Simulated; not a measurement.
Start from `C[SiH2]BBr` and change one atom or group to get `C[SiH2]BCCl`.

PBE0-D4/def2-TZVP geometries, multiplicity 1. Each molecule was computed in one conformer, which needn't be the lowest.

Scalar relativity is left out up to krypton.

```csv
property,`C[SiH2]BBr`
size of the dipole moment (PBE/def2-TZVPP) / D,0.65
LUMO energy (PBE/def2-TZVPP) / eV,-3.19
size of the dipole moment (ωB97M-V/def2-TZVPP) / D,0.60
HOMO energy (PBE0/def2-TZVPP) / eV,-7.63
LUMO energy (B3LYP/def2-TZVPP) / eV,-2.44
HOMO–LUMO gap (PBE0/def2-TZVPP) / eV,5.35
```

(1) What does the change do to each property? (Estimate.)

Answers

(1) Computed: 
```tsv
property	`C[SiH2]BCCl`	shift
size of the dipole moment (PBE/def2-TZVPP) / D	2.16	1.51
LUMO energy (PBE/def2-TZVPP) / eV	-1.89	1.30
size of the dipole moment (ωB97M-V/def2-TZVPP) / D	2.11	1.51
HOMO energy (PBE0/def2-TZVPP) / eV	-7.74	-0.11
LUMO energy (B3LYP/def2-TZVPP) / eV	-1.12	1.32
HOMO–LUMO gap (PBE0/def2-TZVPP) / eV	6.83	1.48
```

With PBE0 the HOMO falls by 0.11 eV and the LUMO rises by 1.37 eV, so the gap widens by about 1.48 eV. PBE moves the HOMO by -0.08 eV and ωB97M-V by -0.12 eV. Dipoles are sizes alone; their direction can turn.

B3LYP here is the variant with VWN-RPA as its local correlation; programs differ in this.

Spin–orbit coupling is left out; it splits and shifts lone-pair levels of the heavy atoms by tenths of an eV.

Positive LUMOs are unbound, so they and the gaps depend on the basis.

Wall-clock times of runs on species here (10 to 13 atoms): PBE0-D4/def2-TZVPP single point (2 runs), 2.5 to 4 s each; wB97M-V/def2-TZVPP single point (2 runs), 8 to 15 s each; PBE0-D4/def2-TZVP relaxation (2 runs), 27 s to 1.7 min each. They ran on 4 threads of Arm Neoverse V1 or Intel Xeon at 2.6 GHz. The hosts were shared, and the program was a development build.
